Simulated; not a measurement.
Reactions of CH7NSiZn, SMILES `[CH3][Zn][SiH2]N`.

Isolated molecules relaxed with PBE0-D4/def2-TZVP; ΔE leaves out vibrations. CCSD(T)/CBS adds triple-zeta CCSD(T) − MP2 to the extrapolated MP2 energy (def2 sets, frozen cores). This one scheme is used for every species, atoms too. For atomizations the MP2-based limit and the directly extrapolated one differ by several kJ/mol either way, and by 10 to 25 for some Ge, Se and Sn compounds, so smaller differences from it don't rank the levels. DFT in def2-TZVPP. No spin–orbit coupling; open shells (•) take unrestricted orbitals. Spin–orbit coupling would lower the free atoms: a little for C, Si. Elements past krypton have def2 core potentials. Bonds to Br, Te, Zn are less sure, by a few kJ/mol each and by 10 to 20 or more in all where they break to atoms, as the def2 sets lack core-valence functions. Scalar relativity is left out up to krypton. Each species was taken in one conformer, which may not be the lowest.

| reaction | CCSD(T)/CBS(def2) (kJ/mol) |
| --- | --- |
| `[CH3][Zn][SiH2]N` + `OBF` → `N[SiH2]OBF` + `[CH3][ZnH]` | -97 |
| `[CH3][Zn][SiH2]N` → `N[CH2][Zn][SiH3]` | 143 |
| `[CH3][Zn][SiH2]N` + HBr → `[CH3][Zn][Br]` + `N[SiH3]` | ? |
| `[CH3][Zn][SiH2]N` → C• + 7 H• + N• + Si• + Zn (atom) | 3408 |
| `[CH3][Zn][SiH2]N` + `[NH2][AlH2]` → `[CH3][Zn][NH][AlH2]` + `N[SiH3]` | ? |
| `[CH3][Zn][SiH2]N` + H₂Te → `[CH3][Zn][TeH]` + `N[SiH3]` | -122 |
| `[CH3][Zn][SiH2]N` + HCl → `[CH3][Zn][SiH2]Cl` + NH₃ | ? |
| `[CH3][Zn][SiH2]N` + `O=CCO` → `[CH3][Zn][CH2]O` + `N[SiH2]C=O` | 72 |
| `[CH3][Zn][SiH2]N` + `C[Te]B(O)O` → `[CH3][Zn][Te]C` + `N[SiH2]B(O)O` | -44 |
| `[CH3][Zn][SiH2]N` + CH₃NH₂ → `CN[SiH2]N` + `[CH3][ZnH]` | -53 |

Question: Fill in the missing values. (An estimate is asked.)

Answer: the program gave: `[CH3][Zn][SiH2]N` + HBr → `[CH3][Zn][Br]` + `N[SiH3]`: -156.4 kJ/mol; `[CH3][Zn][SiH2]N` + `[NH2][AlH2]` → `[CH3][Zn][NH][AlH2]` + `N[SiH3]`: -27.1 kJ/mol; `[CH3][Zn][SiH2]N` + HCl → `[CH3][Zn][SiH2]Cl` + NH₃: -62.3 kJ/mol.

Largest T1 diagnostic: 0.017, for Zn (atom).

Wall-clock times of runs on species here (2 to 12 atoms): PBE0-D4/def2-TZVPP single point (23 runs), 0.2 to 4.3 s each; CCSD(T)/def2-TZVPP single point (14 runs), 0.25 s to 4.8 min each; PBE0-D4/def2-TZVP relaxation (23 runs), 0.65 s to 2.7 min each; PBE0-D4/def2-TZVP vibrational analysis (21 runs), 1.5 s to 2.7 min each. They ran on 2 to 4 threads of various AMD EPYC, Arm Neoverse and Intel Xeon processors (where recorded). Some hosts were shared, and the program was a development build.
